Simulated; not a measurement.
All-electron atom: the fermium ion Fm75+ in [Ar] 3d7.

Calculated with a radial shooting solver on a logarithmic mesh with Libxc functionals: non-relativistic Kohn-Sham, TPSS, spin-polarised, spherical densities, point nucleus; open shells are filled with parallel spins first (spin-orbit coupling, left out, can overturn this in heavy ions); meta-GGA in the generalised Kohn-Sham scheme; relativity is left out, which matters for an element this heavy.

Energy parts (eV):
total: -690426.13
kinetic: 690388.19
electron-nucleus: -1457306.84
Hartree: 84182.66
exchange-correlation: -7690.14

Orbitals (lengths in bohr, moments of r in powers of bohr; <r^-3> diverges for s and p1/2; r(90%) holds 90 % of the orbital's charge):
1s up: occ. 1; eigenvalue (eV) -125121.1; r(90%) 0.0268; <1/r> 99.46; <r> 0.01511
1s down: occ. 1; eigenvalue (eV) -125121.1; r(90%) 0.0268; <1/r> 99.46; <r> 0.01511
2s up: occ. 1; eigenvalue (eV) -26548.65; r(90%) 0.0959; <1/r> 23.78; <r> 0.06275
2s down: occ. 1; eigenvalue (eV) -26527.47; r(90%) 0.0959; <1/r> 23.80; <r> 0.06272
2p up: occ. 3; eigenvalue (eV) -25954.50; r(90%) 0.0850; <1/r> 23.80; <r^-3> 36790; <r> 0.05286
2p down: occ. 3; eigenvalue (eV) -25939.24; r(90%) 0.0850; <1/r> 23.81; <r^-3> 36840; <r> 0.05283
3s up: occ. 1; eigenvalue (eV) -10437.69; r(90%) 0.217; <1/r> 9.832; <r> 0.1499
3s down: occ. 1; eigenvalue (eV) -10419.07; r(90%) 0.217; <1/r> 9.816; <r> 0.1501
3p up: occ. 3; eigenvalue (eV) -10171.63; r(90%) 0.209; <1/r> 9.788; <r^-3> 9255; <r> 0.1414
3p down: occ. 3; eigenvalue (eV) -10150.30; r(90%) 0.209; <1/r> 9.770; <r^-3> 9214; <r> 0.1415
3d up: occ. 5; eigenvalue (eV) -9709.716; r(90%) 0.185; <1/r> 9.700; <r^-3> 1704; <r> 0.1215
3d down: occ. 2; eigenvalue (eV) -9680.506; r(90%) 0.185; <1/r> 9.689; <r^-3> 1700; <r> 0.1216

The highest occupied level is 3d down at -9680.5 eV. Spin moment in Bohr magnetons: 3. Summed over all electrons, <r^2> = 0.3385 bohr^2, which gives a Langevin (diamagnetic) susceptibility term of -0.268 x 10^-6 cm^3/mol. For comparison, the ionisation energy in NIST's Atomic Spectra Database is 9770 eV (theoretical). In exact Kohn-Sham theory the highest level is minus the ionisation energy, but local and semilocal functionals leave it too shallow, through self-interaction and a potential that decays too fast; potentials with the right tail come closer. Virial ratio -V/T = 2.00005. The spin density at the nucleus is -19.72 e/bohr^3 (1s -0.43, 2s -54.49, 3s 35.21).

Time and hardware: the calculation behind this took 0.09 s of wall time on one thread (processor not recorded).
